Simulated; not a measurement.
`COB(F)O[SiH3]` + `[SiH3][NH][AlH][Cl]` → `[SiH3][N]([SiH3])[AlH][Cl]` + `COB(O)F`  (ligand exchange at the Si–O bond)

Calculated with an electronic-structure code (gas phase, PBE0-D4/def2-TZVP geometries, no zero-point term in ΔE). CCSD(T)/CBS adds triple-zeta CCSD(T) − MP2 to the extrapolated MP2 energy (def2 sets, frozen cores). Functionals use def2-TZVPP. One conformer a species, not always the lowest.

CCSD(T)/CBS gives +0.34 eV.

Question: Another level gave +0.32 eV. Which?
A. revPBE-D4/def2-TZVPP
B. SCS-MP2/def2-TZVPP
C. PBE-QIDH/def2-TZVPP
D. CAM-B3LYP/def2-TZVPP

Answer: C. PBE-QIDH 0.32, CAM-B3LYP 0.47, SCS-MP2/def2-TZVPP 0.37, revPBE-D4 0.25 eV.

Largest T1 diagnostic among the species: 0.012.

The D4 term adds −0.09 eV with B3LYP and −0.05 eV with PBE0; it sums over pairs of atoms, weighted by their polarisabilities, and B3LYP, whose exchange is more repulsive, gets the larger term. In def2-TZVPP, CCSD(T) changes the Hartree–Fock value by −0.21 eV (the triples alone add −0.03 eV) and MP2 changes it by −0.23 eV. Leaving LDA and LC-ωPBE aside and taking each functional with its dispersion term where it has one, the values, not all of them listed here, spread over 0.17 eV, from revPBE-D4 to B2PLYP. LDA lies −0.07 eV from PBE without D4.

B3LYP here is the variant with VWN-RPA as its local correlation; programs differ in this.

CCSD(T)/CBS has its own doubt, a few kJ/mol and more with outer-core shells, so smaller differences from it don't rank the levels.

Wall-clock times of runs on species here (9 to 12 atoms): revPBE-D4/def2-TZVPP single point (4 runs), 2.4 to 7 s each on 2 to 4 threads, plus one NVIDIA H100 GPU for one of the runs; PBE0-D4/def2-TZVP vibrational analysis (4 runs), 1.8 to 3.4 min each on 2 to 4 threads, plus one NVIDIA H100 GPU for one of the runs. They ran on AMD EPYC 7R13 or Arm Neoverse V1 (where recorded). Some hosts and some GPUs were shared, so the times are rough. The program was a development build.
